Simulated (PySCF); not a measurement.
# Telling settings apart by their effects on PBE0/pcSseg-1 results

Settings: PySCF, density fitting, no solvent, no relativity; the PBE0-D3(BJ)/def2-SVP geometry of a molecule is the same in every run. Shieldings use GIAOs. Starting from PBE0/pcSseg-1, one thing was changed at a time: the basis to cc-pVDZ, the basis to aug-cc-pVDZ, the basis to pcSseg-0.

Changes against PBE0/pcSseg-1 in 4 molecules:

```
    molecule   changed to  mean 1H shielding (ppm)  HOMO energy (eV)  mean 13C shielding (ppm)
CC[C@H](C)Cl      cc-pVDZ                    +0.08             +0.14                     +12.4
CC[C@H](C)Cl  aug-cc-pVDZ                    +0.01             +0.01                     +11.4
CC[C@H](C)Cl     pcSseg-0                    +1.47             +0.07                      +8.8
  CC(C)(C)Cl      cc-pVDZ                    +0.08             +0.14                     +12.9
  CC(C)(C)Cl  aug-cc-pVDZ                    +0.06             -0.01                     +12.2
  CC(C)(C)Cl     pcSseg-0                    +1.34             +0.09                      +8.3
  CCc1ccccn1      cc-pVDZ                    +0.12             +0.19                     +16.5
  CCc1ccccn1  aug-cc-pVDZ                    +0.02             +0.02                     +15.5
  CCc1ccccn1     pcSseg-0                    +1.47             +0.27                      +4.7
  NCc1ccccc1      cc-pVDZ                    +0.22             +0.20                     +17.6
  NCc1ccccc1  aug-cc-pVDZ                     0.00             -0.06                     +16.4
  NCc1ccccc1     pcSseg-0                    +1.71             +0.34                      +5.3
```

For `CCc1cccnc1` the PBE0/pcSseg-1 run gave mean 1H shielding 26.79 ppm, HOMO energy -7.28 eV, mean 13C shielding 73.8 ppm. The changed runs lost their labels:

| run | mean 1H shielding (ppm) | HOMO energy (eV) | mean 13C shielding (ppm) |
| --- | --- | --- | --- |
| A | 26.88 | -7.09 | 90.5 |
| B | 28.16 | -6.96 | 78.8 |
| C | 26.78 | -7.27 | 89.0 |

**Question.** Which run belongs to which change?

**Answer.** A: cc-pVDZ; B: pcSseg-0; C: aug-cc-pVDZ.

```csv
run,"change of mean 1H shielding (ppm), here / mean of the others","change of HOMO energy (eV), here / mean of the others","change of mean 13C shielding (ppm), here / mean of the others",next best match
A,+0.09 / +0.12,+0.19 / +0.17,+16.7 / +14.9,aug-cc-pVDZ
B,+1.37 / +1.50,+0.32 / +0.19,+5.0 / +6.8,cc-pVDZ
C,-0.01 / +0.02,+0.01 / -0.01,+15.2 / +13.9,cc-pVDZ
```

Each run is given to the change whose mean effect on the other molecules lies nearest, every quantity measured in units of its scatter between molecules.

**Question.** Would one quantity have been enough? Give each run to the change with the nearest mean effect on that quantity alone.

**Answer.** mean 1H shielding: 3 of 3 runs rightly; HOMO energy: 2 of 3 runs rightly; mean 13C shielding: 2 of 3 runs rightly.

Only sets that this rule tells apart clearly are shown.

Wall times with 14 to 17 atoms in the input: PBE0/pcSseg-0 NMR shielding (5 runs), 4.7 to 9.8 s each; PBE0/cc-pVDZ NMR shielding (5 runs), 9.8 to 22 s each; PBE0/pcSseg-1 NMR shielding (5 runs), 11 to 22 s each; PBE0/aug-cc-pVDZ NMR shielding (5 runs), 21 to 50 s each. They ran on one thread of Arm Neoverse V1 (where recorded). This isn't a like-for-like benchmark. Some hosts were shared, so the times are rough.
